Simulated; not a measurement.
Input file:

```yaml
crystal:
  periodic: [false, false, false]
  atoms:
    - { symbol: Ga, position_ang: [0.091102, -0.2168, -0.053494] }
    - { symbol: H, position_ang: [0.170054, 0.146574, 1.613827] }
    - { symbol: Cl, position_ang: [2.008367, 0.124208, -0.960705] }
    - { symbol: H, position_ang: [-1.280769, -0.046633, -0.74361] }
    - { symbol: Cl, position_ang: [0.158905, -2.380894, 1.194793] }
    - { symbol: H, position_ang: [0.185241, -0.938555, 1.723189] }
basis:
  gaussian: { orbitals: def2-SVP }
hamiltonian:
  xc: hf
md:
  timestep: 0.5
  n_steps: 200
  ensemble: nve
  temperature: 100.0
  initial_velocities: maxwell_boltzmann
  seed: 9004
```

Command:

```bash
$ dft run input.yaml --threads 1 --pin off --max-ram 2048MiB --backend cpu --events-out ev --progress --plain --runs-dir out
```

Hardware: 1 thread of Arm Neoverse V1, with other jobs on the host.

Roughly how long does this run take, and how much memory?

4.6 min, with a peak of 0.16 GiB, for 201 ionic steps.
